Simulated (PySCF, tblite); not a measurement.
Isomers of C5H15GeN. All values are computed: GFN2-xTB (tblite) harmonic vibrations without scaling, gas phase. Against measured fundamentals such values can be off by several per cent, at times by over 20. Modes of hydrogen on germanium can be 10 to 20 % off. One conformer each.

Electronic energies: PBE0-D3(BJ)/def2-SVP at its own geometries (PySCF, gas phase).

```csv
SMILES,"electronic energy, lowest = 0 (kJ/mol)"
CC[CH2][GeH2][N](C)C,19.3
CC(C)C[N](C)[GeH3],31.3
CCCCC[NH][GeH3],10.9
CCCC[N](C)[GeH3],37.9
C[CH](C)[GeH2][N](C)C,22.8
C[NH][GeH2][C](C)(C)C,0.0
```

Task: How do GFN2-xTB zero-point energies change the relative energies?

Result: 
| SMILES | ZPE (kJ/mol) | of it from modes above 1550 cm⁻¹ | electronic (kJ/mol) | with ZPE, lowest = 0 (kJ/mol) | lowest mode (cm⁻¹) | rings |
| --- | --- | --- | --- | --- | --- | --- |
| C[NH][GeH2][C](C)(C)C | 489.1 | 257.3 | 0.0 | 0.0 | 31 | 0 |
| CCCCC[NH][GeH3] | 490.6 | 252.1 | 10.9 | 12.4 | 38 | 0 |
| CC[CH2][GeH2][N](C)C | 490.2 | 253.0 | 19.3 | 20.4 | 48 | 0 |
| C[CH](C)[GeH2][N](C)C | 488.9 | 253.1 | 22.8 | 22.6 | 46 | 0 |
| CC(C)C[N](C)[GeH3] | 487.6 | 248.5 | 31.3 | 29.8 | 70 | 0 |
| CCCC[N](C)[GeH3] | 488.6 | 247.8 | 37.9 | 37.4 | 58 | 0 |

The zero-point energies span 3.0 kJ/mol, from `CC(C)C[N](C)[GeH3]` to `CCCCC[NH][GeH3]`. The order is unchanged.

Task: And how do the electronic energies of GFN2-xTB itself compare?

Result: `C[NH][GeH2][C](C)(C)C` 28.2; `CCCCC[NH][GeH3]` 0.0; `CC[CH2][GeH2][N](C)C` 32.8; `C[CH](C)[GeH2][N](C)C` 36.9; `CC(C)C[N](C)[GeH3]` 1.7; `CCCC[N](C)[GeH3]` 8.1 kJ/mol, lowest = 0. Against the energies above, taken from the same isomer `C[NH][GeH2][C](C)(C)C`, the largest difference is 58.0 kJ/mol. The two levels were optimised apart and needn't hold the same conformer.

Task: What do entropy and thermal enthalpy add at 298.15 K and 1 bar (rigid rotor, harmonic oscillator, one conformer each)?

Result: 
```csv
SMILES,point group,symmetry number,S (J/(mol K)),H − H(0) (kJ/mol),ZPE + H − H(0) − TS (kJ/mol)
C[NH][GeH2][C](C)(C)C,C1,1,442.0,33.14,390.5
CCCCC[NH][GeH3],C1,1,441.0,31.39,390.5
CC[CH2][GeH2][N](C)C,C1,1,440.8,32.44,391.2
C[CH](C)[GeH2][N](C)C,C1,1,440.1,32.90,390.6
CC(C)C[N](C)[GeH3],C1,1,423.4,30.96,392.3
CCCC[N](C)[GeH3],C1,1,430.6,31.07,391.3
```

Wall-clock times with 22 atoms in the input: PBE0-D3(BJ)/def2-SVP geometry optimisation in PySCF (6 runs), 2.6 to 4.5 min each. They ran on one thread of various Arm Neoverse and Intel Xeon processors. Each time covers all that its run computed. The hosts were shared with other jobs.
